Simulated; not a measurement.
# Relative stability

Two relaxed structures of C₂H₄BSi (charge -1), singlet (PBE0-D4/def2-TZVPD; forces vanish, vibrations not checked).

A:

```tsv
atom	x (Å)	y (Å)	z (Å)
B1	1.0664	-0.2286	1.6530
C2	0.3527	-0.9470	0.7353
Si3	0.1810	0.9970	0.1269
C4	-0.5558	-0.8120	-0.3418
H5	1.2771	1.0041	-0.9830
H6	1.7487	-0.0756	2.6106
H7	-0.2681	-1.1721	-1.3334
H8	-1.6233	-0.9202	-0.1451
```

B:

B1  (1.239, -0.168, 1.596)
C2  (0.339, -0.858, 0.795)
Si3  (0.364, 0.840, 0.076)
C4  (-0.573, -0.813, -0.344)
H5  (1.189, 1.289, -1.092)
H6  (-0.613, 1.937, 0.375)
H7  (-0.297, -1.357, -1.254)
H8  (-1.649, -0.871, -0.153)
(Å)

Computed with an electronic-structure code (basis: def2-TZVPPD); correlated methods freeze the cores. B3LYP uses VWN-RPA correlation.

Problem. Which structure is lower at CCSD(T), and by how much? (To be estimated.)

Solution. Computed: A, by 118.9 kJ/mol (electronic energy, against the other). By their contacts, A is C₂H₄BSi ([BH]1[C]2[CH2][SiH]12), total charge -1 and B is C₂H₄BSi ([B]1[C]2[CH2][SiH2]12), total charge -1.

All methods give the same order:

| method | E(B) − E(A) (kJ/mol) |
| --- | --- |
| PBE-D4 | 122.8 |
| r2SCAN-D4 | 115.5 |
| PBE0-D4 | 120.7 |
| B3LYP-D4 | 123.6 |
| wB97M-V | 117.8 |
| HF | 114.5 |
| MP2 | 120.1 |
| CCSD | 118.8 |
| CCSD(T) | 118.9 |

No T1 diagnostic of these runs exceeds 0.018.

Labels in which every atom is bracketed show which atoms are joined, not bond orders.

For scale, one of the runs: CCSD(T)/def2-TZVPPD, 227 basis functions, launched by `dft run in.yaml --threads 2 --pin off --events-out ev --progress --plain --max-ram 4352MiB`. Hardware: 2 CPU threads of an Intel Xeon 6975P-C, shared host. Wall time 110 s; peak host memory 1.6 GiB.
